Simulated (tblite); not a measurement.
Compound: C₄H₁₁NSi.
Atom-mapped SMILES: `[H]/[N:6]=[CH:5]\[SiH2:4][CH:2]([CH3:1])[CH3:3]` (hydrogens: H7, H8, H9 on C1; H10 on C2; H11, H12, H13 on C3; H14, H15 on Si4; H16 on C5; H17 on N6)

Computed geometry: GFN2-xTB, gas phase.

Question: What internal coordinates does the optimisation give?

Answer: 
```json
{"bond": "C1–C2, C2–C3", "length (Å)": "1.527"}
{"bond": "C2–Si4", "length (Å)": "1.911"}
{"bond": "Si4–C5", "length (Å)": "1.906"}
{"bond": "C5=N6", "length (Å)": "1.259"}
{"bond": "C1–H7 and 5 like bonds", "length (Å)": "1.089"}
{"bond": "C2–H10", "length (Å)": "1.097"}
{"bond": "Si4–H14, Si4–H15", "length (Å)": "1.468"}
{"bond": "C5–H16", "length (Å)": "1.091"}
{"bond": "N6–H17", "length (Å)": "1.021"}
```

Bonds in one row agree within 0.01 Å and their mean is given. A selection of angles:
```json
{"angle": "C2–C1–H7", "degrees": "110.6"}
{"angle": "H7–C1–H8", "degrees": "108.0"}
{"angle": "C1–C2–C3", "degrees": "110.3"}
{"angle": "C1–C2–Si4", "degrees": "111.7"}
{"angle": "C1–C2–H10", "degrees": "107.6"}
{"angle": "Si4–C2–H10", "degrees": "108.5"}
{"angle": "C2–Si4–C5", "degrees": "107.5"}
{"angle": "C2–Si4–H14", "degrees": "110.9"}
{"angle": "C5–Si4–H14", "degrees": "108.9"}
{"angle": "C5–Si4–H15", "degrees": "108.0"}
{"angle": "H14–Si4–H15", "degrees": "110.7"}
{"angle": "Si4–C5–N6", "degrees": "129.0"}
{"angle": "Si4–C5–H16", "degrees": "117.2"}
{"angle": "N6–C5–H16", "degrees": "113.8"}
{"angle": "C5–N6–H17", "degrees": "114.8"}
```

Dihedral angles: C1–C2–Si4–C5 -62° (synclinal); C2–Si4–C5–N6 116° (anticlinal); H17–N6–C5–Si4 0° (synperiplanar). The mirror-image conformer, all signs reversed, is as good.

Si4 (SiH2 silicon) is tetrahedral (angles from 107.5° to 110.9°). Of the pairs four or more bonds apart, C5···H9 is among the closest relative to their van der Waals radii: 3.00 Å, 103 % of the sum of Bondi's values.

Point group: C1 (no symmetry element, even within 0.4 Å). Its GFN2-xTB frequencies are all real (lowest 34 cm⁻¹). One conformer, not necessarily the lowest. 3 starts were optimised and ended at 0.00, 0.01 and 0.21 kcal/mol (GFN2-xTB); the lowest of these is shown.

Time: 1.3 s. Hardware: Arm Neoverse N1, one thread, shared host. This is the geometry optimisation.
